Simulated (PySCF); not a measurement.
This PySCF input asks for the NMR shieldings of SMILES FC(F)OC1=CC[Se]C1, C5H6F2OSe; the geometry comes from GFN2-xTB.

```python
import basis_set_exchange as bse
import numpy as np
from pyscf import gto, dft
from pyscf.prop import nmr

atoms = """
F     3.205395    1.496680   -0.052210
C     2.305219    0.508361   -0.097464
F     2.798168   -0.484703    0.691693
O     1.136845    0.992569    0.368574
C    -0.025874    0.265091    0.140363
C    -1.191385    0.884632    0.029095
C    -2.425565    0.069004   -0.107650
Se   -1.815521   -1.810599   -0.231377
C     0.031290   -1.231501    0.125624
H     2.271956    0.112844   -1.131046
H    -1.275477    1.958221    0.060953
H    -2.988487    0.322150   -1.008203
H    -3.082151    0.177851    0.758599
H     0.681647   -1.628300   -0.657097
H     0.369525   -1.624312    1.088233
"""
names = dict.fromkeys(["F", "C", "O", "Se", "H"], "pcSseg-1")
basis = {el: gto.basis.parse(bse.get_basis(n, elements=[el], fmt="nwchem")) for el, n in names.items()}
mol = gto.M(atom=atoms, basis=basis, charge=0, verbose=0)
mf = dft.RKS(mol, xc="PBE0")
mf.grids.level = 2
mf.grids.alignment = dft.numint.BLKSIZE   # the property module wants whole blocks of grid points
mf.conv_tol = 1e-9
mf.kernel()

calc = nmr.RKS(mf)   # GIAO
C = mf.mo_coeff
Co = C[:, mf.mo_occ > 0]
resp = mf.gen_response(singlet=True, hermi=2)
def vind(x):   # induced exchange potential for any number of trial vectors
    d = np.einsum("pi,xij,qj->xpq", C, 2 * x.reshape(-1, C.shape[1], Co.shape[1]), Co, optimize=True)
    return np.einsum("xpq,pi,qj->xij", resp(d - d.transpose(0, 2, 1)), C, Co, optimize=True).ravel()
mo1, _ = nmr.rhf.solve_mo1(calc, with_cphf=vind)
sigma = calc.kernel(mo1)
for i, s in enumerate(sigma):   # ppm
    w = np.linalg.eigvalsh((s + s.T) / 2)
    print("%2d %-2s iso %8.1f  s11 %8.1f  s22 %8.1f  s33 %8.1f" % (i, mol.atom_pure_symbol(i), w.mean(), *w))
```

Q: What does it print?

A: 
```
 0 F  iso    276.4  s11    184.1  s22    301.3  s33    343.8
 1 C  iso     63.7  s11     44.4  s22     69.9  s33     76.9
 2 F  iso    259.3  s11    174.4  s22    252.9  s33    350.5
 3 O  iso    162.6  s11    112.8  s22    153.8  s33    221.1
 4 C  iso     29.9  s11    -61.0  s22     67.7  s33     83.0
 5 C  iso     69.1  s11    -17.4  s22     90.7  s33    134.0
 6 C  iso    151.5  s11    122.9  s22    153.7  s33    178.0
 7 Se iso   1590.1  s11   1177.4  s22   1322.8  s33   2270.2
 8 C  iso    149.6  s11    114.6  s22    157.7  s33    176.5
 9 H  iso     25.2  s11     22.1  s22     25.6  s33     28.1
10 H  iso     26.1  s11     22.8  s22     26.3  s33     29.1
11 H  iso     27.9  s11     22.4  s22     25.5  s33     35.9
12 H  iso     27.7  s11     21.9  s22     25.5  s33     35.8
13 H  iso     28.1  s11     21.4  s22     28.1  s33     34.9
14 H  iso     27.5  s11     20.7  s22     27.6  s33     34.2
```

These numbers come from an equivalent density-fitted implementation of the same equations, which agrees with the script to about 0.01 ppm for H and up to a few tenths of a ppm for heavy atoms, so last digits may differ.

Relativistic effects, spin–orbit coupling among them, are left out; they matter for Se and for the light atoms bonded to it.

Size and cost of the density-fitted run: 207 basis functions, 38 s wall time on 1 thread of an Arm Neoverse V1, shared host.
